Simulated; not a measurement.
Input:

```yaml
crystal:
  periodic: [false, false, false]
  atoms:
    - { symbol: B, position_ang: [0.0, 0.0, 0.0] }
    - { symbol: O, position_ang: [0.0, 0.0, 1.76] }
    - { symbol: H, position_ang: [-0.9095, -0.2814, 2.0971] }
    - { symbol: O, position_ang: [1.2211, 0.0, -0.705] }
    - { symbol: H, position_ang: [1.5209, -0.9519, -0.8599] }
    - { symbol: H, position_ang: [-1.0305, 0.0, -0.595] }
    - { symbol: Si, position_ang: [0.1008, 2.1328, 0.7095] }
    - { symbol: H, position_ang: [0.6771, 2.1737, 2.0503] }
    - { symbol: H, position_ang: [0.9351, 2.9107, -0.2019] }
    - { symbol: H, position_ang: [-1.2441, 2.7001, 0.741] }
    - { symbol: H, position_ang: [0.0529, 1.1188, 1.7067] }
basis:
  gaussian: { orbitals: "6-31G*" }
hamiltonian:
  xc: b3lyp
  dispersion: d4
relax:
  f_tol: 0.15
  max_steps: 25
  restrain:
    - { distance: [0, 6], at: 1.95, k: 30.0 }
    - { distance: [10, 1], at: 1.01, k: 30.0 }
    - { distance: [0, 1], at: 2.61, k: 30.0 }
    - { distance: [10, 6], at: 2.66, k: 30.0 }
```

Launched with:

```bash
$ dft run input.yaml --threads 2 --pin off --max-ram 3072MiB --backend cpu --events-out ev --progress --plain --runs-dir out
```

Hardware: 2 threads of Arm Neoverse V2, with other jobs on the host.

Task: Roughly how long does this run take, and how much memory?

Result: 25 s, with a peak of 0.15 GiB, for 14 ionic steps.
